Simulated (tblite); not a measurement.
H$_{4}$F$_{4}$Ga$_{2}$N$_{2}$, singlet, geometry from GFN2-xTB (such geometries of metal compounds can be far from the true shape); tblite with GFN1-xTB.

tblite was given this input:
```
$ tblite run mol.xyz --method gfn1 --charge 0 --spin 0 --guess eeq --json tblite.json --no-restart

# file mol.xyz
12

Ga     1.37827249    -0.04472846    -0.00935984
Ga    -1.37827249     0.04472846     0.00935984
N      0.04647022     1.43608524    -0.01979236
H      0.06017003     2.03189541    -0.84967820
H      0.07205032     2.05415564     0.79336359
F      2.25330853    -0.05244563     1.48518667
F      2.23161052    -0.09310143    -1.51564374
N     -0.04647022    -1.43608524     0.01979236
H     -0.07205032    -2.05415564    -0.79336359
H     -0.06017003    -2.03189541     0.84967820
F     -2.23161052     0.09310143     1.51564374
F     -2.25330853     0.05244563    -1.48518667
```

What the program printed (banner, timings and long lists left out):

```
xTB calculator
 | screened Coulomb repulsion
 | Coulomb electrostatics
 |  * isotropic Klopman-Ohno-Mataga-Nishimoto electrostatics
 |  * onsite third-order electrostatics
 | DFT-D3(BJ) dispersion correction

halogen bonding energy    0.0000000000000E+00 Eh
repulsion energy          9.7682401602993E-02 Eh
dispersion energy        -4.3498647046573E-03 Eh
number of electrons       4.8000000000000E+01 e
integral cutoff           4.0000000000000E+01 bohr

------------------------------------------------------------
  cycle        total energy    energy error   density error
------------------------------------------------------------
      1     -31.94990672757  -3.2043239E+01   3.7851207E-01
      2     -32.01011482352  -6.0208096E-02   2.4904216E-01
      3     -32.00958238030   5.3244322E-04   8.2119603E-02
      4     -32.01293595225  -3.3535719E-03   1.0846756E-02
      5     -32.01319096042  -2.5500817E-04   1.1982862E-03
      6     -32.01319191650  -9.5608156E-07   1.0395604E-04
      7     -32.01319192544  -8.9352596E-09   2.8389449E-05
      8     -32.01319192552  -8.4469320E-11   1.7983874E-06
------------------------------------------------------------

electronic energy        -3.2106524462421E+01 Eh
total energy             -3.2013191925523E+01 Eh

Post processing:
 | Mayer-Wiberg bond orders

[Info] JSON dump of results written to 'tblite.json'
```
